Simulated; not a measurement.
Reactions of C₂H₇ClO₂Si₂, SMILES `O[SiH](O)C=C[SiH2]Cl`.

Isolated molecules relaxed with PBE0-D4/def2-TZVP; ΔE leaves out vibrations. CCSD(T)/CBS adds triple-zeta CCSD(T) − MP2 to the extrapolated MP2 energy (def2 sets, frozen cores). This one scheme is used for every species, atoms too. Double bonds are as drawn, so ΔE can hold a change between cis and trans. Open shells (•) are unrestricted, without spin–orbit coupling. Spin–orbit coupling would lower the free atoms: a little for C, Cl, O, Si. Each species was taken in one conformer, which may not be the lowest.

**Question.** Order these by ΔE at CCSD(T)/CBS, lowest first. (Best estimate.)
A. `O[SiH](O)/C=C\[SiH2]Cl` → `C=C[SiH](O)O` + `[SiH]Cl`
B. `O[SiH](O)/C=C\[SiH2]Cl` + `N[SiH](F)F` → `O[SiH](O)N[SiH](F)F` + `C=C[SiH2]Cl`
C. `O[SiH](O)/C=C\[SiH2]Cl` → `C=C[Si@H](O)[Si@@H](O)Cl`
D. `O[SiH](O)/C=C\[SiH2]Cl` → 2 C• + Cl• + 7 H• + 2 O• + 2 Si•
E. `O[SiH](O)/C=C\[SiH2]Cl` → `C=C[Si](O)(Cl)O[SiH3]`
F. `O[SiH](O)/C=C\[SiH2]Cl` + H₂O → `O[SiH2]/C=C\[SiH](O)O` + HCl
G. `O[SiH](O)/C=C\[SiH2]Cl` + H₂ → `C=C[SiH](O)O` + `[SiH3]Cl`
H. `O[SiH](O)/C=C\[SiH2]Cl` → `C=C[SiH2]Cl` + `O[Si]O`

**Answer.** E (-1.28 eV), B (-0.78 eV), G (-0.16 eV), F (+0.10 eV), C (+0.31 eV), H (+1.42 eV), A (+2.06 eV), D (+55.86 eV).

Largest T1 diagnostic: 0.015, for `O[Si]O`.

Wall times of runs on species here (2 to 15 atoms): PBE0-D4/def2-TZVP vibrational analysis (9 runs), 0.15 s to 2.8 min each on 2 to 4 threads; PBE0-D4/def2-TZVP relaxation (14 runs), 0.15 s to 1.7 min each on 2 to 4 threads, plus one NVIDIA H100 GPU for 5 of the runs. They ran on AMD EPYC 7R13 or Arm Neoverse V2 (where recorded). Some hosts and some GPUs were shared, and the program was a development build.
